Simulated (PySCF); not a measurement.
A GIAO shielding run with PySCF (density fitting, non-relativistic, gas phase) on CF3C(O)SEt, C4H5F3OS:

```
{"job": {"kind": "nmr", "xc": "PBE0", "basis": "pcSseg-1"}, "charge": 0, "multiplicity": 1}
C     -2.170191    -0.437178    -0.224525
C     -1.379457     0.853890    -0.282299
S      0.290527     0.588350    -0.982448
C      1.101362     0.019197     0.442988
O      0.604086    -0.101094     1.528190
C      2.583444    -0.306842     0.157587
F      3.178459    -0.857878     1.212216
F      3.272064     0.797487    -0.162434
F      2.711414    -1.158956    -0.867898
H     -1.689860    -1.148496     0.442992
H     -2.256210    -0.882228    -1.212936
H     -3.168798    -0.230708     0.153713
H     -1.846809     1.586666    -0.937798
H     -1.230711     1.277317     0.710487
```

Hardware: 1 thread of an Arm Neoverse V2, shared host. The job also computes population analyses, field gradients.

Problem. How large is the calculation?

Solution. 80 electrons, 185 basis functions and 983 auxiliary functions.

Problem. How long does it take?

Solution. 23 s of wall time, with 15 SCF cycles and 5 response iterations. Times on a shared host scatter by some tens of per cent.
